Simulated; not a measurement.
A set of 12 reactions (hydrogenolysis), with CCSD(T)/CBS values in kJ/mol:

```tsv
reaction	ΔE
`c1ccc(CCc2ccccc2)cc1` + H₂ → `Cc1ccccc1` + `Cc1ccccc1`	-50.4
`BB(C)[SiH2]F` + H₂ → `BB[SiH2]F` + CH₄	-27.6
`O[SiH2]C(F)Cl` + H₂ → `FC([SiH3])Cl` + H₂O	74.2
`O[Si]Cl` + H₂ → `[SiH]Cl` + H₂O	145.1
`O=[CH][GeH2][Cl]` + H₂ → `O=[CH][GeH3]` + HCl	53.5
`[NH2][SnH]([OH])[SiH2]F` + H₂ → `[NH2][SnH2][OH]` + `F[SiH3]`	2.6
`CN(C)CO` + H₂ → `CN(C)C` + H₂O	-85.6
`O=C=[N][SnH]([F])[F]` + H₂ → `O=C=[N][SnH2][F]` + H–F	33.5
`CC[O][AlH][I]` + H₂ → `CC[O][AlH2]` + HI	148.1
`N=C=CC(=N)O` + H₂ → `N=CO` + `C=C=N`	-39.7
`N=C([SiH3])CCl` + H₂ → `CC(=N)[SiH3]` + HCl	-84.6
`[SiH3]C#CC=S` + H₂ → `C#CC=S` + SiH₄	19.3
```

Gas-phase electronic energies from the program, PBE0-D4/def2-TZVP geometries. CCSD(T)/CBS is the MP2 limit (def2-TZVPP, def2-QZVPP) plus CCSD(T) − MP2 in def2-TZVPP, frozen cores. Small cases extrapolate CCSD(T) itself. DFT in def2-TZVPP. def2 core potentials past Kr. For Ge, I, Sn outer-core shells are correlated without core-valence functions, which leaves a few kJ/mol of doubt a bond. Scalar relativity is left out up to krypton. One conformer a species, not always the lowest.

Problem. Give the mean, mean absolute and largest difference (level minus CCSD(T)/CBS, kJ/mol) for: PBE-D4, r2SCAN-D4, PBE0-D4, ωB97X-V, PBE, r2SCAN, PBE0, HF/def2-TZVPP, MP2/def2-TZVPP, CCSD/def2-TZVPP, CCSD(T)/def2-TZVPP, SCS-MP2/def2-QZVPP, HF/CBS(def2), MP2/CBS(def2). (An estimate is asked.)

Solution. The calculation gave: 
| level | mean | mean absolute | largest |
| --- | --- | --- | --- |
| PBE-D4 | 3.4 | 5.7 | 14.0 |
| r2SCAN-D4 | 4.9 | 5.9 | 10.1 |
| PBE0-D4 | -0.7 | 3.5 | -7.3 |
| ωB97X-V | -1.0 | 3.7 | -9.6 |
| PBE | -2.2 | 5.3 | -22.6 |
| r2SCAN | 3.1 | 5.6 | -13.9 |
| PBE0 | -5.8 | 6.1 | -23.5 |
| HF/def2-TZVPP | -18.4 | 18.4 | -42.9 |
| MP2/def2-TZVPP | 4.6 | 5.6 | 12.9 |
| CCSD/def2-TZVPP | -7.2 | 7.3 | -12.2 |
| CCSD(T)/def2-TZVPP | -2.5 | 3.2 | -8.3 |
| SCS-MP2/def2-QZVPP | 0.8 | 2.5 | -6.9 |
| HF/CBS(def2) | -18.3 | 18.3 | -42.9 |
| MP2/CBS(def2) | 6.9 | 7.3 | 14.2 |

The largest T1 diagnostic in the set is 0.016, for `C#CC=S` (customary mark 0.02).

CCSD(T)/CBS is a level of theory with its own doubt, and the functionals carry their triple-zeta basis error, so these figures describe this set and don't rank the functionals.

Wall times of runs on species here (2 to 28 atoms): PBE-D4/def2-TZVPP single point (33 runs), 0.1 to 12 s each on 2 to 10 threads, plus one NVIDIA H100 GPU for 2 of the runs; wB97X-V/def2-TZVPP single point (33 runs), 0.15 to 13 s each on 2 to 10 threads, plus one NVIDIA H100 GPU for 2 of the runs; PBE0-D4/def2-TZVP relaxation (33 runs), 0.15 to 98 s each on 2 to 10 threads, plus one NVIDIA H100 GPU for 4 of the runs; PBE0-D4/def2-TZVP vibrational analysis (27 runs), 0.15 s to 3.4 min each on 2 to 4 threads, plus one NVIDIA H100 GPU for 2 of the runs. They ran on various AMD EPYC, Arm Neoverse and Intel Xeon processors (where recorded). Some hosts and some GPUs were shared, so the times are rough. The program was a development build.
